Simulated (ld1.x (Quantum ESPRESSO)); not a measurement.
# Scattering properties, TM potential for He

helium (He), norm-conserving Troullier–Martins (Kleinman–Bylander form), made with ld1.x (Quantum ESPRESSO) 7.5 (PBE, scalar-relativistic). Core none, reference 1s1 (charge +1). Waves: 1s (bound): rc 0.70 bohr. Local part: all-electron potential smoothed inside 0.55 bohr (lloc = -2). Core correction: none.

The phase is arctan(r·u′/u) with u = r·R(r), unwrapped; energies in Ry, scanned from -5 to 5 Ry. A pole is an energy at which the radial function vanishes at the test radius. The pseudo phase is shifted by a multiple of π to meet the all-electron one at the reference energy, and phase errors are pseudo minus all-electron; the curves can meet again beyond the range given. Levels narrower than the energy grid can be missing from the lists of poles.

For each channel, where are the poles, and over which energies does the pseudopotential scatter like the atom?

```json
{"channel": "s", "radius (bohr)": "0.80", "reference energy (Ry)": "-2.88", "poles, all-electron": "3.51", "poles, pseudo": "3.55", "unbroken range about the reference energy with phases within 0.05 rad": "the whole range", "phase error 1 Ry above the reference energy (rad)": "+0.000"}
```

Phases in the s channel:

```
E (Ry)  all-electron  pseudo
 -5.00         0.394   0.395
 -4.74         0.310   0.310
 -4.48         0.216   0.217
 -4.22         0.114   0.114
 -3.96         0.003   0.003
 -3.70        -0.115  -0.115
 -3.44        -0.236  -0.236
 -3.18        -0.357  -0.357
 -2.92        -0.476  -0.476
 -2.66        -0.588  -0.588
 -2.40        -0.693  -0.693
 -2.14        -0.788  -0.788
 -1.88        -0.874  -0.874
 -1.62        -0.952  -0.951
 -1.36        -1.021  -1.020
 -1.10        -1.082  -1.081
 -0.84        -1.137  -1.136
 -0.58        -1.185  -1.185
 -0.32        -1.229  -1.228
 -0.06        -1.268  -1.268
  0.20        -1.304  -1.303
  0.46        -1.336  -1.335
  0.72        -1.365  -1.364
  0.98        -1.392  -1.391
  1.24        -1.417  -1.415
  1.50        -1.439  -1.438
  1.76        -1.460  -1.459
  2.02        -1.480  -1.478
  2.28        -1.498  -1.496
  2.54        -1.515  -1.513
  2.80        -1.531  -1.529
  3.06        -1.546  -1.544
  3.32        -1.561  -1.559
  3.58        -1.575  -1.572
  3.84        -1.587  -1.585
  4.10        -1.600  -1.597
  4.36        -1.612  -1.609
  4.62        -1.623  -1.621
  4.88        -1.634  -1.631
```

Cost: the calculation behind this took 1.7 s of wall time on one thread (processor not recorded).
